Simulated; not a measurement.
Neutral protactinium inside a hard spherical wall (all orbitals vanish at R), configuration held at [Rn] 5f2 6d1 7s2 and not refilled when levels cross. Method: scalar-relativistic Kohn-Sham, PBEsol, spin-unpolarised, spherical densities, finite nucleus; Fermi nuclear charge, rms radius 5.6995 fm; computed with a radial shooting solver on a logarithmic mesh with Libxc functionals. Eigenvalues in eV, with the zero of energy where the potential of the charges vanishes at infinity; a dash marks a level that is unbound or too diffuse for the functional's potential to be trusted. A positive occupied level is held by the wall or, in an anion where self-interaction has pushed it up, behind a barrier. The pressure on the wall is -dE/dV.

R (bohr)  E (hartree)  kinetic (hartree)    e(6p)   e(7s)   e(6d)   e(5f)  e(7p, empty)  e(7d, empty)  pressure (GPa)
free      -27183.9099          31783.992  -22.427  -4.188  -2.392  -2.385        -1.145             -               0
20        -27183.9099          31783.992  -22.427  -4.188  -2.392  -2.385        -1.144         0.683        < 0.0001
12        -27183.9095          31783.996  -22.393  -4.163  -2.362  -2.351        -1.030         1.979         0.00618
10        -27183.9071          31784.018  -22.261  -4.058  -2.246  -2.220        -0.749         3.235          0.0646
8         -27183.8900          31784.136  -21.718  -3.560  -1.754  -1.672         0.281         6.201           0.713
7         -27183.8568          31784.324  -21.049  -2.827  -1.108  -0.986         1.637         9.294            2.49
6         -27183.7668          31784.762  -19.853  -1.196   0.163   0.277         4.460        14.851            9.36
5         -27183.5038          31785.925  -17.668   2.751   2.838   2.701        10.834        25.693            41.5
3.5       -27181.2910          31795.189   -7.707  27.554  17.074  13.979        45.547        74.222             721
2         -27147.7230          31911.444   81.201  250.13  140.43  83.418        305.67        375.81           46200

Cost: 10 timed runs behind this took 0.16 to 0.2 s of wall time each (median 0.18 s), on one thread (processor not recorded).
